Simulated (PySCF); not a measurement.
Input of a run (PBE0-D3(BJ)/def2-SVP geometry optimisation, gas phase, def2 core potentials past Kr (PySCF 2.14.0)), started from GFN2-xTB:
```
{"job": {"xc": "PBE0", "basis": "def2-SVP", "d3": "d3bj", "grid": 1, "maxiter": 30, "shake": 0.03, "kind": "geom"}, "charge": 0, "multiplicity": 1}
Au     0.396310    -1.951750    -1.988310
S      0.196050    -2.341100     0.296740
P     -0.041020    -0.361700     0.190630
C     -1.389040     0.386250    -0.537280
C     -0.165880     0.127570     1.941150
C      1.429930     0.690430    -0.321620
H     -1.632280     1.363630    -0.104140
H     -2.284070    -0.256010    -0.301980
H     -1.389160     0.459360    -1.550560
H     -0.289280     1.216650     2.108620
H     -1.048800    -0.377080     2.417580
H      0.749600    -0.175650     2.532700
H      1.392960     0.769170    -1.429640
H      2.303690     0.206000     0.067820
H      1.341750     1.640050     0.119840
H      0.394900    -1.429760    -3.375150
```

Output (energies in Eh, forces in Eh/bohr):
```
step   0  E = -994.92194273  max force = 0.075724
step   1  E = -994.95108629  max force = 0.021859
step   2  E = -994.95559778  max force = 0.013521
step   3  E = -994.95871901  max force = 0.010699
step   4  E = -994.95980390  max force = 0.009558
step   5  E = -994.96054974  max force = 0.003068
step   6  E = -994.96077940  max force = 0.001692
step   7  E = -994.96095546  max force = 0.002824
step   8  E = -994.96106281  max force = 0.002414
step   9  E = -994.96114082  max force = 0.001125
step  10  E = -994.96118895  max force = 0.000817
step  11  E = -994.96121886  max force = 0.001119
step  12  E = -994.96123081  max force = 0.000654
step  13  E = -994.96123367  max force = 0.000179
optimisation converged
```

Task: Summarise the run.

Result: The energy falls by 1.069 eV over 14 energy and gradient evaluations, the largest force component goes from 0.0757 to 1.8e-04 Eh/bohr, and the atoms move by 0.283 Å rms after alignment. The bond that changes most is Au1–S2 (ends: gold bonded to S and H; sulfur bonded to Au and P), which lengthens by 0.131 Å. Bonds longer at the end by more than 0.005 Å: 6 of 15; shorter: 7. Among the angles that change most is Au1–S2–P3, from 78.0° to 94.5°. Among the dihedrals that turn most is S2–P3–C6–H13, from 89° to 62°. The energy never rose by more than 1e-6 Eh on the way. The first step brought 74 % of the lowering.

Task: What are the final bond lengths?

Result: Au1–S2 2.458 Å, Au1–H16 1.585 Å, S2–P3 1.999 Å, P3–C4 1.811 Å, P3–C5 1.813 Å, P3–C6 1.812 Å, C4–H7 1.100 Å, C4–H8 1.099 Å, C4–H9 1.100 Å, C5–H10 1.100 Å, C5–H11 1.099 Å, C5–H12 1.099 Å, C6–H13 1.100 Å, C6–H14 1.099 Å, C6–H15 1.100 Å. Numbering counts from 1 in the input's order; the species is Au(SPMe3)H (`[H][Au]<-[S-][P+](C)(C)C`).

The run used 160 basis functions and 94 SCF cycles in all. Time: 3.8 min; peak memory 0.67 GiB. Hardware: one thread, AMD EPYC 7R43 (x86_64), shared host.

Whether it is a minimum is left open (no frequencies).
